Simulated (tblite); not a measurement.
Method: GFN2-xTB as coded in tblite; computed harmonic values from a numerical Hessian at the method's own geometry, unscaled. Errors from tens to a few hundred cm⁻¹ against measured bands are possible. Modes of hydrogen on phosphorus and silicon can be 10 to 20 % off. One conformer each. Thermal functions are those of the rigid rotor and harmonic oscillator, without mixing of conformers.

Question: Order these by their ideal-gas entropy at 298.15 K and 1 bar, highest first (J/(mol K)).
A. `FC(F)(F)C1C=CPC=C1`
B. `CCP(C(C)C)C(F)(F)F`
C. `CC([SiH3])(C(CF)=S)C`
D. `CO[C@@H]1OC[C@@H]1C(Cl)(Cl)Cl`
E. `CC[Si]1(CF)CSC1`

Answer: B (469.9), E (452.8), D (449.4), C (429.9), A (405.0).

```json
{"SMILES": "CCP(C(C)C)C(F)(F)F", "atoms": "22", "mass (u)": "172.06", "symmetry number": "1", "modes under 300 cm⁻¹": "12", "ZPE (kJ/mol)": "451.5", "S translation (J/(mol K))": "173.1", "S rotation": "126.6", "S vibration": "170.3", "S": "469.9", "Cp": "200.7"}
{"SMILES": "CC[Si]1(CF)CSC1", "atoms": "19", "mass (u)": "150.03", "symmetry number": "1", "modes under 300 cm⁻¹": "10", "ZPE (kJ/mol)": "392.0", "S translation (J/(mol K))": "171.3", "S rotation": "124.8", "S vibration": "156.7", "S": "452.8", "Cp": "168.6"}
{"SMILES": "CO[C@@H]1OC[C@@H]1C(Cl)(Cl)Cl", "atoms": "17", "mass (u)": "203.95", "symmetry number": "1", "modes under 300 cm⁻¹": "10", "ZPE (kJ/mol)": "301.8", "S translation (J/(mol K))": "175.2", "S rotation": "129.0", "S vibration": "145.2", "S": "449.4", "Cp": "169.7"}
{"SMILES": "CC(C)([SiH3])C(=S)CF", "atoms": "19", "mass (u)": "150.03", "symmetry number": "1", "modes under 300 cm⁻¹": "10", "ZPE (kJ/mol)": "375.8", "S translation (J/(mol K))": "171.3", "S rotation": "123.5", "S vibration": "135.0", "S": "429.9", "Cp": "176.8"}
{"SMILES": "FC(F)(F)C1C=CPC=C1", "atoms": "16", "mass (u)": "166.02", "symmetry number": "1", "modes under 300 cm⁻¹": "5", "ZPE (kJ/mol)": "273.0", "S translation (J/(mol K))": "172.6", "S rotation": "125.7", "S vibration": "106.7", "S": "405.0", "Cp": "158.3"}
```

Entropies and Cp are for 298.15 K and 1 bar.

Time and hardware: 5 timed runs behind this (GFN2-xTB harmonic vibrations; inputs of 16 to 22 atoms) needed 0.51 to 1.5 s of wall time each (median 1.1 s), on one thread of various Arm Neoverse processors. The hosts were shared, so the times are rough.
